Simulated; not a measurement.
# Nudged elastic band run: ClHInO

Input file:

```yaml
crystal:
  periodic: [false, false, false]
  atoms:
    - { symbol: O, position_ang: [-1.847774, -0.637761, 0.222254] }
    - { symbol: In, position_ang: [-0.02502, 0.152744, -0.13316] }
    - { symbol: Cl, position_ang: [1.613533, -1.079868, 1.000222] }
    - { symbol: H, position_ang: [0.314861, 1.504585, -1.109717] }
magnetization:
  spin_polarized: true
  initial_magnetization: 1
basis:
  gaussian: { orbitals: def2-SVP }
hamiltonian:
  xc: pbe0
neb:
  order_check: false
  images: 5
  f_tol: 0.5
  max_iterations: 60
  final_atoms:
    - { symbol: O, position_ang: [-1.09338056, 0.31157041, -0.39490465] }
    - { symbol: In, position_ang: [0.8950166, 0.18142985, -0.03792901] }
    - { symbol: Cl, position_ang: [1.56833537, -1.60370829, 1.38955235] }
    - { symbol: H, position_ang: [-1.31437141, 1.05040803, -0.97711969] }
  initial_path:
    images:
      - { positions_ang: [[-1.847774, -0.637761, 0.222254], [-0.02502, 0.152744, -0.13316], [1.613533, -1.079868, 1.000222], [0.314861, 1.504585, -1.109717]] }
      - { positions_ang: [[-1.73709451, -0.40427022, 0.0456554], [0.09326585, 0.2029955, -0.10755619], [1.6879455, -1.13168876, 1.0362007], [0.01148316, 1.27266348, -0.99470092]] }
      - { positions_ang: [[-1.62641501, -0.17077944, -0.13094319], [0.2115517, 0.253247, -0.08195237], [1.762358, -1.18350953, 1.0721794], [-0.29189469, 1.04074197, -0.87968484]] }
      - { positions_ang: [[-1.51573552, 0.06271134, -0.30754179], [0.32983755, 0.3034985, -0.05634856], [1.83677049, -1.23533029, 1.1081581], [-0.59527253, 0.80882045, -0.76466875]] }
      - { positions_ang: [[-1.37495053, 0.14566436, -0.33666274], [0.51823057, 0.26280895, -0.05020871], [1.74729212, -1.35812296, 1.20195618], [-0.83497216, 0.88934964, -0.83548573]] }
      - { positions_ang: [[-1.23416555, 0.22861738, -0.3657837], [0.70662358, 0.2221194, -0.04406886], [1.65781375, -1.48091562, 1.29575427], [-1.07467178, 0.96987884, -0.90630271]] }
      - { positions_ang: [[-1.09338056, 0.31157041, -0.39490465], [0.8950166, 0.18142985, -0.03792901], [1.56833537, -1.60370829, 1.38955235], [-1.31437141, 1.05040803, -0.97711969]] }
```

Run as:

```bash
$ dft run input.yaml --threads 1 --pin off --max-ram 2048MiB --backend cpu --events-out ev --progress --plain --runs-dir out
```

Output, in part (warnings, iteration lines, the closing report on the highest movable image, with atoms numbered from 0):

```
NEB end point (image 0): max|allowed force component| = 1.089e-2 eV/Å (the criterion of neb.relax_end_points is 1.000e-1)
NEB end point (image 6): max|allowed force component| = 1.752e-2 eV/Å (the criterion of neb.relax_end_points is 1.000e-1)
NEB iter   1: max|band force component| = 1.394e1 eV/Å  barrier→ = 4.0198 eV  barrier← = 6.1997 eV  Δτ_max = 0.1945 Å  (404 SCF iters)
NEB iter   2: max|band force component| = 3.598e0 eV/Å  barrier→ = 1.6717 eV  barrier← = 3.8515 eV  Δτ_max = 0.1474 Å  (220 SCF iters)
NEB iter   3: max|band force component| = 1.630e0 eV/Å  barrier→ = 1.1908 eV  barrier← = 3.3707 eV  Δτ_max = 0.0648 Å  (213 SCF iters)
NEB iter   4: max|band force component| = 1.015e0 eV/Å  barrier→ = 1.0559 eV  barrier← = 3.2358 eV  Δτ_max = 0.0563 Å  (225 SCF iters)
NEB iter   5: max|band force component| = 4.442e-1 eV/Å  barrier→ = 0.9780 eV  barrier← = 3.1579 eV  CI = image 3  Δτ_max = 0.0000 Å  (514 SCF iters)
Total energy: -19745.81851460 eV, -725.6454462151 hartree
Atom 0 at    -1.658106     0.017660    -0.296526 Å, force     0.262971     0.211877    -0.110871 eV/Å
Atom 1 at     0.315888    -0.020192     0.037747 Å, force     0.196017    -0.297922     0.254908 eV/Å
Atom 2 at     1.984886    -1.193352     1.158157 Å, force     0.012547    -0.020923     0.011174 eV/Å
Atom 3 at    -0.587069     1.135584    -0.919779 Å, force    -0.471535     0.106969    -0.155211 eV/Å
Dipole moment:     0.409867     0.157045    -0.054377 e Å
```

It converged. The threshold of 0.5 eV/Å is loose, so the images may lie well off the minimum-energy path. Neighbouring images differ by up to 2.1 eV, so the band resolves the path poorly. The order of the stationary point at the top wasn't checked.

Final band (atoms are numbered from 1 in the order of the input):

| image | path coordinate (Å) | energy (eV) | In2–H4 (Å) | O1–H4 (Å) |
| --- | --- | --- | --- | --- |
| 0 | 0.00 | 0.00 | 1.70 | 3.32 |
| 1 | 0.48 | 0.15 | 1.70 | 2.86 |
| 2 | 0.97 | 0.59 | 1.70 | 2.29 |
| 3 | 1.45 | 0.98 | 1.75 | 1.67 |
| 4 | 1.94 | -1.13 | 1.95 | 1.07 |
| 5 | 2.43 | -2.03 | 2.34 | 0.97 |
| 6 | 2.93 | -2.18 | 2.55 | 0.97 |

The run took 58 s on 1 thread of AMD EPYC 9R45 96-Core Processor (Zen 5), on a shared host, peak memory 0.23 GiB.
